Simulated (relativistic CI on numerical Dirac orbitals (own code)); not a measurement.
Level scheme of Rf¹²⁺

Computed by Dirac-Coulomb-Breit CI, KLI orbitals optimised for each configuration, model QED, unscaled Slater integrals (own radial code, finite nucleus).

CI space (outside the closed core [Xe] 4f14 5d10): 5f6 6s2 6p6, 5f8 6s2 6p4, 5f8 6p6, 5f8 6s 6p5, 5f7 6s 6p6, 5f5 6s2 6p6 7s, 5f4 6s2 6p6 7s2, 5f5 6s2 6p6 8s. Levels of other configurations are missing.

```csv
No.,Configuration,Term,J,E (cm⁻¹),%,Next component (%),Lifetime (s)
1,5f8(7F) 6p4(3P),9G,8,0.0,45,37 7H,
2,5f8(5D) 6p4(3P),7F,6,8399.9,36,24 5G,1.08e+04
3,5f8(7F) 6p4(1D),7G,7,9697.5,34,31 9F,1.35e-01
4,5f8(7F) 6p4(1D),7F,6,13381.4,30,26 9F,1.00e+00
5,5f8(5D) 6p4(3P),5D,4,17564.6,25,12 5F,
6,5f8(7F) 6p4(3P),9F,5,18104.5,19,19 7D,2.25e-01
7,5f8(7F) 6p4(3P),9G,7,18849.0,29,22 7H,4.98e-03
8,5f8(7F) 6p4(3P),9D,3,22738.6,19,18 7P,4.02e-01
9,5f8(7F) 6p4(3P),5F,5,23163.0,21,19 7F,2.03e-02
10,5f8(7F) 6p4(3P),9F,4,23201.3,20,16 7F,1.68e-01
11,5f8(7F) 6p4(3P),9D,2,26050.5,27,27 7P,8.35e-01
12,5f8(7F) 6p4(3P),7F,5,28549.0,22,18 5F,3.46e-03
13,5f8(7F) 6p4(3P),9F,3,28975.4,19,16 7D,7.22e-02
14,5f8 6s2 6p4,5G,6,33562.8,20,16 7G,4.17e-03
15,5f8(5D) 6p4(3P),7D,2,33620.1,20,14 9F,7.35e-02
16,5f8(7F) 6p4(3P),5F,4,34142.3,18,12 3F,1.35e-02
17,5f8(3H) 6p4(3P),5I,8,35732.1,19,16 3K,1.68e-03
18,5f8(7F) 6p4(3P),7D,1,35887.6,33,21 5P,2.84e-01
19,5f8(5D) 6p4(1D),5F,3,36939.1,18,14 7G,3.53e-03
20,5f8(7F) 6p4(3P),5D,4,36952.9,21,13 7F,2.06e-02
21,5f8(5D) 6p4(3P),5F,5,38339.5,16,13 7F,3.66e-03
22,5f8 6s2 6p4,3F,2,39725.5,15,14 5F,2.06e-02
23,5f8 6s2 6p4,5G,6,40159.7,17,13 7H,2.74e-03
24,5f8(7F) 6p4(3P),7G,7,41262.5,14,11 3I,1.31e-03
25,5f8(7F) 6p4(3P),7F,6,42130.6,21,11 3H,1.46e-03
26,5f8(5L) 6p4(3P),7M,12,42918.3,45,38 5N,
27,5f8(7F) 6p4(3P),5F,2,43464.4,13,10 5D,1.01e-02
28,5f8 6s2 6p4,3F,4,43686.5,14,13 5G,4.77e-03
29,5f8(7F) 6p4(1S),7F,6,44783.0,18,16 5G,2.77e-03
30,5f8(5D) 6p4(3P),5D,0,45868.9,35,30 7F,7.09e-02
31,5f8(5D) 6p4(1D),5G,3,45982.3,14,11 3F,4.58e-03
32,5f8(3K) 6p4(3P),5I,5,46381.6,12,10 3H,2.55e-03
33,5f8(3I) 6p4(3P),5K,9,46753.2,27,20 7I,1.17e-02
34,5f8(7F) 6p4(3P),5D,4,47575.7,12,10 5G,2.71e-03
35,5f8(7F) 6p4(3P),5F,1,49055.0,24,19 7G,6.33e-03
36,5f8(7F) 6p4(3P),5G,2,49475.5,16,12 3F,7.01e-03
37,5f8(5D) 6p4(3P),7F,6,49515.8,27,13 5G,1.07e-03
38,5f8(7F) 6p4(3P),5G,5,49719.5,19,13 7G,1.68e-03
39,5f8(3K) 6p4(3P),5L,10,50416.5,26,18 7K,1.08e+00
40,5f8(5D) 6p4(1S),5D,4,50518.8,16,10 3F,1.60e-03
41,5f8(5L) 6p4(3P),7M,11,50587.6,29,22 5M,8.85e-02
42,5f8 6s2 6p4,5F,3,50943.5,21,15 7F,3.28e-03
43,5f8(3H) 6p4(3P),5I,7,51043.0,18,12 5H,2.35e-03
44,5f8(5H) 6p4(3P),5H,7,51708.5,22,14 5I,2.96e-03
45,5f8(7F) 6p4(3P),7F,1,52084.6,26,20 5F,6.97e-03
46,5f8(3I) 6p4(3P),5I,8,52378.4,22,15 5K,2.46e-03
47,5f8(3K) 6p4(3P),5I,4,53148.4,13,10 7G,3.21e-03
48,5f8(5L) 6p4(1D),5K,9,53332.6,29,16 5L,1.22e-01
49,5f8(7F) 6p4(1D),7D,3,53627.2,13,12 5F,2.47e-03
50,5f8(7F) 6p4(3P),5F,2,54933.0,17,12 5G,4.03e-03
51,5f8(5L) 6p4(1D),5K,8,55259.4,22,17 7K,4.82e-02
52,5f8(5L) 6p4(1D),5L,10,55500.2,34,19 3M,5.56e-01
53,5f8(5G) 6p4(3P),7G,5,56071.9,15,14 5G,1.88e-03
54,5f8 6s2 6p4,5G,4,56252.6,12,12 7G,2.24e-03
55,5f8(3F) 6p4(3P),5D,0,57344.1,40,37 7F,1.23e-02
56,5f8 6s2 6p4,5G,6,57482.0,14,13 7F,6.51e-03
57,5f8(5G) 6p4(3P),5H,5,57563.3,12,12 5G,2.72e-03
58,5f8(3G) 6p4(3P),5H,7,57600.5,19,14 5I,1.54e-03
59,5f8(3H) 6p4(3P),5I,8,58279.6,26,15 3K,5.48e-03
60,5f8(5L) 6p4(3P),5M,11,58433.3,39,26 7L,4.09e+00
61,5f8(5I) 6p4(3P),5K,9,58531.5,25,21 7I,1.98e-02
62,5f8(5G) 6p4(3P),7F,1,58995.6,29,24 5D,5.06e-03
63,5f8(7F) 6p4(1S),7F,3,59015.9,18,11 5D,2.34e-03
64,5f8(5L) 6p4(3P),7K,6,59211.7,13,11 5I,2.15e-03
65,5f8(7F) 6p4(1S),7F,5,59679.8,20,12 5G,2.49e-03
66,5f8(3P) 6p4(3P),5D,4,60048.5,17,11 7G,1.02e-03
67,5f8 6s2 6p4,5D,4,60957.9,14,14 7F,2.74e-03
68,5f8(5D) 6p4(3P),5F,5,61149.0,13,11 3H,3.04e-03
69,5f8 6s2 6p4,7F,2,61466.8,14,13 5D,2.30e-03
70,5f8(5L) 6p4(3P),5L,10,61731.3,39,21 7K,7.80e-02
```

Energies count from the lowest computed level; lifetimes are radiative, by E1, M1, E2, M2 decay to levels of this space only; some are left blank where a channel outside the calculation adds to the decay or the decay crosses a small, uncertain gap. Percentages are summed over parent terms; the parents shown are those of the largest component, closed shells are left out there.

The mean weight of the leading LS term, summed over parents, in these 70 levels is 22 %, and that of the leading jj configuration (from the same eigenvectors) 55 %, so jj coupling describes them better and the LS labels are nominal.

At this charge energies of transitions that change n are usually good to better than 1 %, and those within a shell (Δn = 0) to a few per cent. Terms inside the open d or f shell come out 10 to 20 % too wide with unscaled integrals. Levels and lines within the n = 5 or 6 shells can be off by up to 10 % or somewhat more, and those that change n by about 2 %, since core polarisation is missing. The computed lowest level isn't the tabulated ground level, which NIST ASD gives as 5f6 7F0.

LS names give the leading component of a level, which can be under half, so a name can repeat, a term be missing and a line seem to break the LS rules.

Timing: the run behind this took 23 s of wall time on one thread (processor not recorded).
